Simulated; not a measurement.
Results of a calculation; reference values are marked as such.
Neutral radium inside a hard spherical wall (all orbitals vanish at R), configuration held at [Rn] 7s2 and not refilled when levels cross. Code: a radial shooting solver on a logarithmic mesh with Libxc functionals. Model: scalar-relativistic Kohn-Sham, PBE, spin-polarised, spherical densities, point nucleus. Eigenvalues in eV for spin up, with the zero of energy where the potential of the charges vanishes at infinity; a dash marks a level that is unbound or too diffuse for the functional's potential to be trusted. A positive occupied level is held by the wall or, in an anion where self-interaction has pushed it up, behind a barrier. The pressure on the wall is -dE/dV.

| R (bohr) | E (hartree) | kinetic (hartree) | e(5d) | e(6s) | e(6p) | e(7s) | e(6d, empty) | e(7p, empty) | pressure (GPa) |
|---|---|---|---|---|---|---|---|---|---|
| free | -24974.3111 | 28897.343 | -69.202 | -34.966 | -16.579 | -3.282 | -1.312 | -1.009 | 0 |
| 20 | -24974.3111 | 28897.343 | -69.202 | -34.966 | -16.579 | -3.282 | -1.312 | -1.006 | < 0.0001 |
| 10 | -24974.3052 | 28897.392 | -68.895 | -34.665 | -16.289 | -3.035 | -1.023 | -0.349 | 0.120 |
| 7 | -24974.2341 | 28897.763 | -67.448 | -33.276 | -14.982 | -1.362 | 0.447 | 2.820 | 3.17 |
| 6 | -24974.1247 | 28898.249 | -66.194 | -32.119 | -13.923 | 0.650 | 1.893 | 6.261 | 11.1 |
| 5 | -24973.8200 | 28899.564 | -63.692 | -29.944 | -11.919 | 5.445 | 4.934 | 13.783 | 47.7 |
| 4 | -24972.7768 | 28903.931 | -57.616 | -25.013 | -6.959 | 18.983 | 12.724 | 32.737 | 281 |
| 3.5 | -24971.3411 | 28909.575 | -51.569 | -20.098 | -1.391 | 34.767 | 21.417 | 53.070 | 788 |
| 3 | -24968.1195 | 28921.404 | -41.819 | -11.348 | 9.438 | 65.173 | 38.007 | 90.207 | 2500 |

Cost: 9 timed runs behind this needed 0.31 to 0.36 s of wall time each (median 0.33 s), on one thread (processor not recorded).
